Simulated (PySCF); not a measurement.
**Static response to an electric field**

C7H6BrN.
Cartesian coordinates in Å at the PBE0-D3(BJ)/def2-SVP level; atoms count from 1:
```
atom  x, y, z in Å
C1     2.8668   -0.2665    0.0435
N2     1.9619    0.2729    0.7457
C3     0.6183    0.1644    0.3745
C4     0.0512   -1.0328   -0.0866
C5    -1.2981   -1.0948   -0.4218
C6    -2.0881    0.0473   -0.3060
Br7   -3.9164   -0.0302   -0.7639
C8    -1.5441    1.2446    0.1621
C9    -0.2019    1.2924    0.5170
H10    2.6712   -0.7963   -0.9090
H11    3.9119   -0.2028    0.3763
H12    0.6665   -1.9330   -0.1525
H13   -1.7386   -2.0315   -0.7676
H14   -2.1748    2.1298    0.2592
H15    0.2399    2.2127    0.9034
```

Level: B3LYP/def2-SVPD (PySCF), static field, nuclei fixed, core orbitals frozen in the response. The polarisability tensor in these axes (au):

```
x   178.74  -5.83  14.95
y    -5.83 100.17  11.45
z    14.95  11.45  75.42
```

Problem. Give the principal values, the mean and the anisotropy Δα = √{½[(α1 − α2)² + (α2 − α3)² + (α1 − α3)²]}.

Solution. Principal values 68.60, 104.66 and 181.07 au; mean 118.11 au = 17.50 Å³ = 19.47 × 10⁻⁴⁰ C²·m²/J; Δα = 99.48 au (84 % of the mean).

Problem. What is the dipole moment, and where does it point?

Solution. (1.82, -0.71, -0.82) D, 2.12 D in size, pointing from the negative to the positive side. Measured along this direction, the outermost atoms are Br7 at the negative end and H11 at the positive end.

Problem. How large is μ²/3kT at 273 K beside α?

Solution. In Gaussian units μ²/3kT = 39.79 Å³ against 17.50 Å³, a ratio of 2.27; the Debye molar polarisation (4π/3)N_A(α + μ²/3kT) is 144.5 cm³/mol, leaving out the vibrational part.

Problem. Form Σ f/ω² (atomic units) for the 6 lowest TDDFT singlets, given as eV and f, and set it beside the mean polarisability, which is this sum over all singlets: 4.06, 0.1516; 4.68, 0.0034; 5.04, 0.1143; 5.23, 0.0135; 5.42, 0.0694; 5.67, 0.0001.

Solution. They add up to 12.36 au, 10.5 % of the 118.11 au; the largest single term is 6.80 au, from the state at 4.06 eV. Terms in order: 6.80, 0.11, 3.33, 0.36, 1.75, 0.00 au. Higher excitations give the rest. The strengths listed sum to 0.352.

Problem. Refractivity n − 1 of an ideal gas of it at 273.15 K and 1 atm, from the electronic α?

Solution. N = p/kT = 2.6868 × 10¹⁹ cm⁻³, so n − 1 = 2π × N × 17.50 × 10⁻²⁴ cm³ = 2955 × 10⁻⁶ at long wavelengths, for an ideal gas.

The structure is a single PBE0-D3(BJ)/def2-SVP conformer in the gas phase; no vibrational or solvent corrections. The calculation is non-relativistic, for bromine too.

These values come from a run that also computed excited states. On one thread, Intel Xeon 6975P-C (x86_64), shared host with 48 logical CPUs at a one-minute load of 15, this took 46 s of wall time and 1.1 GiB of memory at its peak.
